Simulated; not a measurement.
The numbers below are computed, except where a source is named.
Q: Species: Bh. Configuration: [Rn] 5f14 6d5 7s2. Code: a radial shooting solver on a logarithmic mesh with Libxc functionals. Model: scalar-relativistic Kohn-Sham, PBE, spin-unpolarised, spherical densities, point nucleus. Some entries of the table are withheld. Estimate them.

orbital,occ.,eigenvalue (Ry),<r^2> (bohr^2),<1/r> (bohr^-1)
1s,2,-12553.20,0.0001632,169.8
2s,2,-2499.360,0.002391,39.96
2p,6,-1926.087,0.002397,29.46
3s,2,-660.4562,0.01549,14.35
3p,6,-506.6707,0.01808,11.50
3d,10,-406.2300,0.01533,10.43
4s,2,-183.2747,0.06955,6.273
4p,6,-133.5274,0.08631,5.191
4d,10,-95.25590,0.09308,4.661
4f,14,-58.36411,0.08548,4.313
5s,2,-44.95270,0.2742,2.942
5p,6,-28.69011,0.3642,2.432
5d,10,-15.10356,0.4776,2.063
6s,2,-7.22450,1.227,1.288
6p,6,-3.21049,1.993,0.9789
5f,14,(1),0.8146,1.575
7s,2,-0.54021,9.370,0.4399
6d,5,-0.32280,5.892,(2)
7p,0,-0.08299,29.88,0.2504

A: 
(1) 5f eigenvalue (Ry): -2.65597
(2) 6d <1/r> (bohr^-1): 0.5894

Cost: the calculation behind this took 0.25 s (wall time) on one thread (processor not recorded).
